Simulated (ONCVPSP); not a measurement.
Pseudopotential generation for Hf (Z = 72): ONCV, PBE, scalar-relativistic.

The input file (ONCVPSP 4.0.1):

```
# ATOM AND REFERENCE CONFIGURATION
# atsym  z   nc   nv     iexc    psfile
  Hf 72.00   12    1        4      upf
#
#   n    l    f
    1    0    2.00
    2    0    2.00
    2    1    6.00
    3    0    2.00
    3    1    6.00
    3    2   10.00
    4    0    2.00
    4    1    6.00
    4    2   10.00
    4    3   14.00
    5    0    2.00
    5    1    6.00
    5    2    2.00
#
# PSEUDOPOTENTIAL AND OPTIMIZATION
# lmax
    2
#
#   l,   rc,      ep,       ncon, nbas, qcut
    0    3.00    0.26    4    7    1.80
    1    3.00    0.35    4    9    2.60
    2    2.85    0.00    4    9    4.80
#
# LOCAL POTENTIAL
# lloc, lpopt,  rc(5),   dvloc0
    4    5    2.65    0.00
#
# VANDERBILT-KLEINMAN-BYLANDER PROJECTORs
# l, nproj, debl
    0    2    3.80
    1    3    2.70
    2    2    0.40
#
# MODEL CORE CHARGE
# icmod, fcfact, rcfact
    0    0.00    0.00
#
# LOG DERIVATIVE ANALYSIS
# epsh1, epsh2, depsh
   -2.00    5.00    0.02
#
# OUTPUT GRID
# rlmax, drl
    6.00    0.01
#
# TEST CONFIGURATIONS
# ncnf
    4
# nvcnf
#   n    l    f
    2
    5    2    2.00
    6    0    2.00
#
    2
    5    2    2.00
    6    0    1.00
#
    1
    5    2    1.00
#
    2
    5    2    1.00
    6    0    2.00
#
```

Command:

```bash
oncvpsp.x < Hf.dat > Hf.out
```

Output (shortened: citation, most of the input echo, consistency checks and plot data are left out):

```
[... start of the log left out ...]
    4    2   10.00    -8.1494512E+00
    4    3   14.00    -1.1726605E+00
    5    0    2.00    -3.0165004E+00
    5    1    6.00    -1.8604542E+00
    5    2    2.00    -6.1387286E-01

Reference configufation results
  iterations    32
  all-electron total energy (Ha)   -1.50774026D+04

Begin loop to  construct optimized pseudo wave functions
and semi-local pseudopoentials for all angular momenta

WARNING wellstate: moderately localized bound state found for n= 6 l=  0
WARNING scattering state with energy  0.05000000
WARNING will be used for the first projector

   Wellstate for l =  0  n =  7
     eigenvalue =   0.0500
     asymptotic potential =   0.5500
     half-point radius =  4.7112

   Wellstate for l =  0  n = 10
     eigenvalue =   3.8500
     asymptotic potential =   4.3500
     half-point radius =  4.8957

Calculating optimized projector #   1

 for l=   0

    Fraction of norm inside rc  0.219316
    Optimizing pswf for qcut=   1.81 a_B^-1,  ecut=   1.63 Ha
    Residual kinetic energy error=  1.09D+00 Ha
 ERROR pspot:  first pseudo wave function has node,          program will stop
 ERROR pspot: try changing psp parameters for this l
```

The run stopped because the optimised pseudo-wave of the first projector has a node, so the radial equation cannot be inverted for a potential.

The run took about 0.53 s on one core of a shared server CPU.
